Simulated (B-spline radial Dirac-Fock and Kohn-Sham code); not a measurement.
# Binding energies of Es⁵⁺

System: the Es⁵⁺ ion, [Rn] 5f8; nuclear rms radius 5.8505 fm (A = 252).

Model: multi-electron Dirac-Fock with separately optimised hole states, Breit and Lamb-shift corrections added in first order. Program: a radial atomic solver. Correlation and solid-state effects are left out. Energies are counted from the vacuum level.

All terms are in eV, carry their sign (relaxation lowers the binding energy) and add up to the binding energy; ⟨r⟩ is the mean radius of the orbital in the initial state.

```
subshell  −ε (Koopmans)  relaxation    Breit  self-energy  vacuum polarisation  binding energy  ⟨r⟩ (bohr)
       K       139535.9     -111.13  -622.31      -463.35               129.65        138468.8       0.012
      L1        27074.0      -66.08   -80.39       -79.88                21.86         26869.5       0.050
      L2        26154.1      -72.53  -133.28       -10.16                 3.38         25941.5       0.040
      L3        20599.7      -64.78   -66.63        -7.45                -0.62         20460.2       0.052
      M1         7134.6      -37.51   -16.42       -18.78                 5.18          7067.1       0.131
      M2         6714.0      -39.33   -27.56        -2.90                 0.89          6645.1       0.123
      M3         5397.9      -35.06   -12.86        -2.04                -0.19          5347.8       0.143
      M4         4747.4      -39.08   -11.82         1.11                -0.22          4697.4       0.123
      M5         4494.4      -37.74    -7.84         0.48                -0.20          4449.1       0.129
      N1         1992.1      -17.66    -3.94        -5.13                 1.43          1966.8       0.284
      N2         1796.8      -17.92    -6.74        -0.70                 0.24          1771.6       0.281
      N3         1436.9      -15.69    -2.67        -0.47                -0.07          1418.0       0.318
      N4         1129.1      -16.15    -2.10         0.34                -0.07          1111.2       0.312
      N5         1064.5      -15.52    -1.11         0.19                -0.07          1048.0       0.323
      N6          658.8      -16.72    -0.17         0.32                -0.05           642.2       0.307
      N7          641.2      -16.37     0.28         0.26                -0.05           625.3       0.312
      O1          524.8       -6.95    -0.93        -1.35                 0.38           516.0       0.581
      O2          442.4       -6.66    -1.56        -0.14                 0.05           434.1       0.600
      O3          350.4       -5.46    -0.50        -0.09                -0.02           344.4       0.676
      O4          226.5       -4.74    -0.29         0.10                -0.02           221.6       0.740
      O5          212.4       -4.41    -0.08         0.07                -0.02           208.0       0.766
    O6,7          76.57       -2.58     0.13         0.06                -0.01           74.17       1.020
      P1          131.2       -1.17    -0.19        -0.30                 0.08           129.7       1.247
      P2          102.5       -1.03    -0.29        -0.02                 0.01           101.1       1.347
      P3          84.19       -0.66    -0.08        -0.01                -0.01           83.44       1.543
```

For the deepest level, K (1s), the Breit terms make up -0.449 % of the binding energy, QED -0.241 % and orbital relaxation -0.080 %.

Spin-orbit splittings: 2p 5481.2 eV, 3p 1297.3 eV, 3d 248.3 eV, 4p 353.6 eV, 4d 63.14 eV, 4f 16.87 eV, 5p 89.72 eV, 5d 13.63 eV.

Going to the tabulated ground configuration of the next ion removes an electron from O6,7 (5f), computed at 74.17 eV. NIST lists 71 ± 2 eV as the ionisation energy of this species (theoretical), -3.17 eV from the computed value. Where a p, d or f shell is open in either ion the computed value averages over both j values and all terms, while the table refers to the lowest levels; that difference holds spin-orbit splitting (largest in heavy or highly charged ions), term energies where several electrons share open shells, and correlation, and it can reach 10 % or more.
